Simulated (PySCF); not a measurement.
Th(NH)2 at several levels of theory

Computed with PySCF 2.14.0 (density fitting, no spin-orbit coupling) at the geometry relaxed with PBE:

```xyz
5
Th(NH)2 (singlet)
Th    1.0386   -0.0175    0.0000
N    -0.0645    0.0011    1.6620
H    -0.8369    0.0141    2.3416
N    -0.0645    0.0011   -1.6620
H    -0.8369    0.0141   -2.3416
```

| level | basis | state | HOMO (eV) | gap (eV) | charge on Th1 (e) | population of f-type functions on Th1 (core shells left out) | dipole about the centre of mass (D) | largest force component (eV/Å) |
| --- | --- | --- | --- | --- | --- | --- | --- | --- |
| PBE | Th Stuttgart RSC 1997 with ECP60, N def2-SVP, H def2-SVP | singlet | -4.66 | 2.06 | 0.64 | 0.93 | 4.40 | 0.01 |
| PBE | Th Stuttgart RSC 1997 with ECP60, N def2-TZVP, H def2-TZVP | singlet | -4.67 | 2.05 | 1.13 | 0.83 | 4.50 | 0.17 |
| PBE | Th cc-pVDZ-X2C, N x2c-SVPall, H x2c-SVPall | singlet | -4.58 | 2.01 | 0.44 | 0.96 | 4.32 | 0.19 |

Charges are Mulliken's, which hang on the basis. The relaxation used the grid (50, 194), these runs (75, 302) or, all-electron (x2c bases, spin-free X2C Hamiltonian), (99, 590).

(1) Order these levels, in the first row's basis, by the HOMO–LUMO gap they give here, smallest first.
A. revPBE
B. wB97X
C. TPSSh
D. BLYP

(2) And their other results?

No other spin state of this charge was computed.

Answers

(1) D (1.88 eV), A (2.09 eV), C (2.98 eV), B (7.82 eV).

(2) 
```csv
level,state,HOMO (eV),gap (eV),charge on Th1 (e),population of f-type functions on Th1 (core shells left out),dipole about the centre of mass (D),largest force component (eV/Å)
TPSSh,singlet,-5.12,2.98,0.78,0.87,4.79,0.20
BLYP,singlet,-4.52,1.88,0.60,0.93,4.42,0.67
wB97X,singlet,-8.09,7.82,0.81,0.88,5.47,0.59
revPBE,singlet,-4.60,2.09,0.68,0.93,4.43,0.14
```

Cost: 7 timed runs behind this (inputs of 5 atoms) took 7.5 to 48 s of wall time each (median 9.2 s), on 2 threads of Arm Neoverse V1. The hosts were shared with other jobs, which can slow a run.
